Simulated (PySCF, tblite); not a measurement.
Isomers of C5H14N2Si, one GFN2-xTB conformer each. Single-point energies are computed at PBE0/pcSseg-1 (PySCF, gas phase, no added dispersion term), electronic only.

Task: Rank them by PBE0/pcSseg-1 energy, lowest first (kcal/mol).
A. `[CH3:1][N:2]1[CH2:3][CH2:4][N:5]([CH3:6])[SiH:7]1[CH3:8]` with C1–N2–C3–C4 180°, N2–C3–C4–N5 -32°, C3–C4–N5–C6 180°, C4–N5–Si7–C8 113°
B. `[H]/[N:6]=[CH:5]/[C@:3]([NH:2][CH3:1])([CH3:4])[SiH2:7][CH3:8]` with C1–N2–C3–C4 47°, N2–C3–C5–N6 -15°, N2–C3–Si7–C8 -61°
C. `[CH3:1][N:2]([CH3:3])[Si@H:4]1[CH2:5][CH2:6][N:7]1[CH3:8]` with C1–N2–Si4–C5 114°, N2–Si4–C5–C6 115°, Si4–C5–C6–N7 -10°, C5–C6–N7–C8 171°, N2–Si4–N7–C6 -134°
D. `[CH2:1]=[N:2][SiH2:3][C@@H:4]([CH3:5])[CH2:6][NH:7][CH3:8]` with C1–N2–Si3–C4 112°, N2–Si3–C4–C5 -90°, Si3–C4–C6–N7 64°, C4–C6–N7–C8 180°

Result: A (0.0), C (13.2), B (37.2), D (39.3).

As drawn, the highest has a C=N bond and an N–H bond, which the lowest lacks. Neighbours under 2.5 kcal/mol apart ([H]/N=C/[C@@](C)(NC)[SiH2]C and C=N[SiH2][C@@H](C)CNC) can change places with a better method, another conformer or zero-point energy. GFN2-xTB itself gives, in the same order: 0.0, 15.0, 59.6, 48.0. Both levels put the same isomer lowest; measured from each level's own lowest isomer, the values differ by up to 22.4 kcal/mol ([H]/N=C/[C@@](C)(NC)[SiH2]C: 59.6 against 37.2).

Task: Which frontier levels, dipoles and rotational constants go with these structures?

Result: 
```csv
SMILES,"HOMO (eV, PBE0/pcSseg-1)",LUMO (eV),dipole (D),"A, B, C (MHz)"
CN1CCN(C)[SiH]1C,-5.86,1.18,0.46,"2258, 1626, 1046"
CN(C)[Si@H]1CCN1C,-6.11,1.14,0.73,"2716, 1187, 1030"
[H]/N=C/[C@@](C)(NC)[SiH2]C,-6.20,-0.19,1.71,"2106, 1309, 1082"
C=N[SiH2][C@@H](C)CNC,-6.17,-0.86,2.04,"1912, 1141, 888.7"
```

Task: What happens when harmonic zero-point energies from GFN2-xTB frequencies are added?

Result: 
```
                     SMILES  ZPE (kcal/mol)  electronic (kcal/mol)  with ZPE (kcal/mol)
           CN1CCN(C)[SiH]1C           117.4                    0.0                  0.0
          CN(C)[Si@H]1CCN1C           117.3                   13.2                 13.1
[H]/N=C/[C@@](C)(NC)[SiH2]C           114.4                   37.2                 34.2
      C=N[SiH2][C@@H](C)CNC           114.7                   39.3                 36.6
```

The zero-point energies span 3.0 kcal/mol. The order is unchanged.

Wall-clock times with 22 atoms in the input: PBE0/pcSseg-1 NMR shielding in PySCF (4 runs), 39 to 95 s each. They ran on one thread of various Arm Neoverse processors. Each time covers all that its run computed. The hosts were shared with other jobs.
